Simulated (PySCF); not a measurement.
Family: adamantane-like sesquioxide and sesquichalcogenide cages. All species are isolated molecules in the gas phase. Each species was relaxed from one start; no search for lower structures was made at this level. Multiplicities of some members were assumed. In the def2 sets, heavy atoms carry core potentials.

B3LYP has the VWN-RPA correlation part, as in Gaussian. Delta-SCF ions had no search for a lower state. 

A: In4O6
B: Sb4O6
C: Y4O6
D: Sc4O6
E: Sb4S6
F: P4O6

Question: Order them by HOMO–LUMO gap (lowest first) at the level B3LYP-D3(BJ)/def2-SVP (PySCF).

Answer: A (2.45 eV), E (4.12 eV), C (4.28 eV), D (4.72 eV), B (5.61 eV), F (6.45 eV)
